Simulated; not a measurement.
Excited configurations of Po II: one electron is placed in a higher orbital outside [Hg] 6p2. The ground configuration is [Hg] 6p3. Calculated with a radial shooting solver on a logarithmic mesh with Libxc functionals: Dirac Kohn-Sham, PBE, spin-unpolarised, spherical densities, finite nucleus; open shells fill j = l - 1/2 first; Fermi nuclear charge, rms radius 5.5628 fm. Excitation = E - E(ground); binding = E(ion) - E, where the ion is the core of charge +2; n* = 2/sqrt(2 binding) in atomic units, and the quantum defect is n - n*.

outer orbital  excitation (eV)  binding (eV)     n*  quantum defect  eigenvalue (eV)  <r> (bohr)
5f5/2                   12.026         3.706  3.832           1.168           -2.496       7.812
6d3/2                    8.814         6.919  2.805           3.195           -4.647       4.640
6f5/2                   13.120         2.612  4.564           1.436           -1.902       12.99
7s1/2                    7.259         8.473  2.534           4.466           -6.529       5.068
7p1/2                    9.212         6.520  2.889           4.111           -4.995       6.128
7d3/2                   11.846         3.886  3.742           3.258           -2.966       9.574
7f5/2                   13.867         1.865  5.402           1.598           -1.439       19.80

The Delta-SCF ionisation energy is 15.732 eV (NIST Atomic Spectra Database: 19 eV, semi-empirical). Self-interaction in the functional shifts the binding energies and quantum defects, so they are the method's values and not measured ones. Spin polarisation and multiplet splitting are left out, so open shells lie too high by an amount that depends on their filling.

Beside tabulated values, note that spin-unpolarised runs miss the spin-polarisation part of the exchange energy of open shells.

Time and hardware: 9 timed runs behind this took 0.16 to 0.23 s of wall time each (median 0.17 s), on one thread of Arm Neoverse V2. The hosts were shared with other jobs.
